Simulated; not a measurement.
Coupled-cluster diagnostics for Au(CO)(SeMe) (C₂H₃AuOSe).

Geometry of the singlet (PBE-D4/def2-SVP):

```
atom   x (Å)   y (Å)   z (Å)
 Au1  -1.124   0.432  -0.975
  C2  -2.988   0.931  -0.818
  O3  -4.095   1.222  -0.696
 Se4   1.186  -0.187  -1.218
  C5   1.670  -0.546   0.672
  H6   1.546   0.361   1.291
  H7   2.737  -0.837   0.661
  H8   1.069  -1.377   1.083
```

In the def2 sets Au takes a core potential; there is no spin–orbit coupling. Correlated methods freeze 12 core orbitals; core or outer-core shells of Au, Se are correlated, in sets that lack core-valence functions.

Geometry of the charge 0 triplet (PBE-D4/def2-SVP):

```xyz
8

Au   -0.5080    0.9872    1.1466
C     0.3696    2.6731    1.9365
O     0.1010    3.8194    1.9351
Se   -0.7527   -1.4648    0.6057
C     0.0713   -1.4968   -1.1681
H    -0.2930   -0.6475   -1.7755
H    -0.1562   -2.4668   -1.6488
H     1.1680   -1.4038   -1.0315
```

Problem. Estimate the CCSD(T) correlation energy, the shares of MP2 and (T), T1 and the reference's ⟨S²⟩ for: charge 0, singlet, own geometry in def2-SVP; charge 0, triplet, own geometry in def2-SVP; charge 1, doublet, vertical in def2-SVP; and the rough time on 2 threads of Arm Neoverse V1 on a shared host.

Solution. 
```csv
state,basis,correlation (eV),MP2 share (%),(T) share (%),T1,⟨S²⟩ (pure),wall time
"charge 0, singlet, own geometry",def2-SVP,-29.590,98.5,3.4,0.018,0.00 (0.00),48 s
"charge 0, triplet, own geometry",def2-SVP,-29.028,97.2,3.3,0.025,2.04 (2.00),4 min
"charge 1, doublet, vertical",def2-SVP,-28.719,97.9,3.2,0.018,0.76 (0.75),3.2 min
```
Customary marks for T1 are 0.02 (closed shells), 0.045 (open shells) and about 0.05 (3d metals). T1 exceeds 0.02 in 1 of 3 rows and 0.045 in 0; the higher it lies, the less the single-reference result can be trusted.
